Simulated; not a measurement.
Polarisabilities and homonuclear dispersion coefficients (atomic units). Level of theory: scalar-relativistic Kohn-Sham, LB94 model potential, spin-polarised, spherical densities, finite nucleus; open shells are filled with parallel spins first (spin-orbit coupling, left out, can overturn this in heavy ions); Fermi nuclear charge, rms radius of each element as measured or else 0.836 A^(1/3) + 0.57 fm (a radial shooting solver on a logarithmic mesh with Libxc functionals). Response by self-consistent Sternheimer equations with the Hartree and adiabatic LDA kernel, the relativistic mass of each level held fixed and spin-orbit coupling left out. For heavy and open-shell atoms this level of theory can miss by tens of per cent. "Uncoupled" leaves out the induced potential. Quadrupole and octupole values are given only where no p, d or f shell is open.

species      configuration  alpha1 (bohr^3)  alpha1, uncoupled  alpha2 (bohr^5)  alpha3 (bohr^7)     C6     C8  recommended alpha1
Ru2+              [Kr] 4d6            8.011              11.85                -                -  43.23      -                   -
Tc+           [Kr] 4d5 5s1            28.99              46.73                -                -  206.4      -                   -
Cd           [Kr] 4d10 5s2            34.19              65.85            249.0             3431  279.0  11240            46 +/- 2
S             [Ne] 3s2 3p4            19.94              30.26                -                -  136.4      -        19.4 +/- 0.1
As+      [Ar] 3d10 4s2 4p2            15.55              23.63                -                -  91.30      -                   -
Ga       [Ar] 3d10 4s2 4p1            42.20              58.93                -                -  313.6      -            50 +/- 3
Pu            [Rn] 5f6 7s2            107.9              213.0                -                -      -      -          132 +/- 20
As       [Ar] 3d10 4s2 4p3            31.05              44.54                -                -  256.7      -            30 +/- 1
Rf+      [Rn] 5f14 6d1 7s2            36.58              64.83                -                -  364.4      -                   -

Recommended values: Schwerdtfeger and Nagle, table of static dipole polarisabilities (2023 update), measured or computed.

Run times: 9 timed runs behind this needed 0.47 to 3.6 s of wall time each (median 0.97 s), on one thread (processor not recorded).
